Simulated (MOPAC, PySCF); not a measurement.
[Zn(OH)(OCH3)], neutral singlet in the gas phase. 

Cartesian coordinates (Å):
```xyz
8

Zn     0.2309    -0.0128     0.1045
O      1.4933     0.7333    -0.9041
H      1.1383     1.4932    -1.4025
O     -0.9654    -0.9663     1.0192
C     -1.2785    -0.7163     2.3653
H     -0.4079    -0.8137     3.0624
H     -2.0356    -1.4623     2.7021
H     -1.7278     0.2927     2.5489
```
Charge 0, multiplicity 1.

All levels are single points at this geometry (PBE-D3(BJ)/def2-SVP); Pople sets use spherical d functions. Orbital energies aren't observables, and empty levels follow the basis.

PM6 in MOPAC gives HOMO (eV) = -10.56.

Estimate the HOMO (eV) from each of these levels: B3LYP-D3(BJ)/def2-TZVP in PySCF; PBE-D3(BJ)/def2-TZVP in PySCF; TPSSh-D3(BJ)/def2-TZVP in PySCF; BP86/6-31G* (LANL2DZ on Zn) in PySCF; PBE/6-31G* (LANL2DZ on Zn) in PySCF; HF/3-21G in PySCF; HF/6-31G* (LANL2DZ on Zn) in PySCF; HF/STO-3G in PySCF.


```json
[
 {"level": "B3LYP-D3(BJ)/def2-TZVP in PySCF", "HOMO (eV)": "-7.30"},
 {"level": "PBE-D3(BJ)/def2-TZVP in PySCF", "HOMO (eV)": "-6.01"},
 {"level": "TPSSh-D3(BJ)/def2-TZVP in PySCF", "HOMO (eV)": "-6.69"},
 {"level": "BP86/6-31G* (LANL2DZ on Zn) in PySCF", "HOMO (eV)": "-5.61"},
 {"level": "PBE/6-31G* (LANL2DZ on Zn) in PySCF", "HOMO (eV)": "-5.48"},
 {"level": "HF/3-21G in PySCF", "HOMO (eV)": "-10.83"},
 {"level": "HF/6-31G* (LANL2DZ on Zn) in PySCF", "HOMO (eV)": "-11.13"},
 {"level": "HF/STO-3G in PySCF", "HOMO (eV)": "-4.90"}
]
```
